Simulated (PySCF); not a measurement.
# Removing the step error of a finite difference

System: C2HBN2O2, singlet, geometry from GFN2-xTB. Level: PBE/6-31G, polarisability (PySCF). Sums are taken with unrounded values, so a last digit can differ.

Second differences of the energy in a field along z gave a polarisability along z of 28.535 bohr³ at step 0.005 and 28.555 bohr³ at step 0.02 (atomic units).

### Question
Extrapolate to zero step.

### Answer
The leading error of a symmetric difference goes as h², so A(h) = A0 + c h². Then c = (28.555 - (28.535))/(0.02² - 0.005²) = 54.2 (atomic units) and A0 = 28.535 - c × 0.005² = 28.533 bohr³. The analytic value from the same program and level is 28.533 bohr³: the smaller step missed it by 0.001, the extrapolation by 0.000.
